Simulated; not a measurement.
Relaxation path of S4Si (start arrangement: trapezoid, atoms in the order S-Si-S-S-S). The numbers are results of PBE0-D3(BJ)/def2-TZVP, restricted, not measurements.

```xyz
5

S     -2.1810    -0.7590     0.0000
Si    -1.0905     1.1385     0.0000
S      0.0000    -0.7590     0.0000
S      1.0905     1.1385     0.0000
S      2.1810    -0.7590     0.0000
```
Charge 0, spin multiplicity 1.

Energy above the end point at the optimiser's evaluations (trial steps that it rejected included):

```
evaluation | kcal/mol
        1 | ############################## 48.97
        2 | ################# 27.29
        3 | ############## 23.04
        4 | ############ 20.23
        5 | ######### 15.05
        6 | ### 5.36
        7 |  0.66
        8 | # 1.32
        9 |  0.15
       10 |  0.01
       11 |  0.00
       12 |  0.00
       13 |  0.00
       14 |  0.00
       15 |  0.00
```

Distances along the way (Å):

```tsv
evaluation	Si2–S4	S1–S3	Si2–S3
1	2.18	2.18	2.19
3	2.27	2.38	2.39
6	2.69	2.85	3.02
9	2.98	3.39	3.47
12	3.00	3.57	3.62
15	2.99	3.59	3.61
```

Outcome: it ends as a complex of S3 + SSi (closest contact Si2···S4 3.0 Å); not proven a minimum (small imaginary modes left: 10i cm⁻¹) (Cs). The multiplicity was held at 1; other spin states were not compared, and one may lie lower. Another start of this set ends 64.6 kcal/mol lower at this level (planar, 5 bonds (1 S with 1 neighbour, 3 S with 2 neighbours, 1 Si with 3 neighbours); C2v).
